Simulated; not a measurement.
C2H5PSi (`C#C[SiH2]P`). The species carries charge 0 and has multiplicity 1.

| atom | x (Å) | y (Å) | z (Å) |
| --- | --- | --- | --- |
| C1 | -2.134 | -1.167 | 0.737 |
| C2 | -1.308 | -0.403 | 0.302 |
| Si3 | -0.021 | 0.717 | -0.340 |
| P4 | 1.951 | 0.076 | 0.540 |
| H5 | -2.868 | -1.839 | 1.120 |
| H6 | -0.308 | 2.101 | 0.116 |
| H7 | -0.055 | 0.675 | -1.823 |
| H8 | 2.048 | -1.062 | -0.305 |
| H9 | 2.695 | 0.902 | -0.347 |

(1) List the harmonic frequencies (cm⁻¹, unscaled) at PBE0-D4/def2-TZVP. (Estimate.)

(2) Is this a minimum?

(3) Give the ideal-gas thermochemistry at 298.15 K and 1 bar (rigid rotor, harmonic oscillator; point group C1, symmetry number 1).

(4) And at 400, 500, 600, 800 and 1000 K?

## Answers

(1) The calculation gave: 99, 138, 235, 305, 450, 461, 637, 672, 689, 727, 730, 758, 835, 940, 1088, 2161, 2227, 2233, 2400, 2414, 3465.

(2) Yes, all 21 modes are real.

(3) Zero-point energy 141.5 kJ/mol; H(298) − E = 161.1 kJ/mol; entropy 331.2 J/(mol·K), of which translation 164.7, rotation 110.7, vibration 55.7; G(298) − E = 62.3 kJ/mol. Modes under 100 cm⁻¹ are hindered rotations or soft bends, so the harmonic entropy is rough.

(4) 
| T (K) | H − E (kJ/mol) | S (J/mol/K) | G − E (kJ/mol) |
| --- | --- | --- | --- |
| 400 | 172.4 | 363.7 | 26.9 |
| 500 | 185.0 | 391.8 | -10.9 |
| 600 | 198.7 | 416.8 | -51.3 |
| 800 | 228.8 | 460.0 | -139.2 |
| 1000 | 261.6 | 496.5 | -234.9 |

Wall times of runs on this molecule (9 atoms): PBE0-D4/def2-TZVP relaxation, 33 s; PBE0-D4/def2-TZVP vibrational analysis, 2.7 min. They ran on 2 threads of Arm Neoverse V1. The hosts were shared with other jobs. The program was a development build.
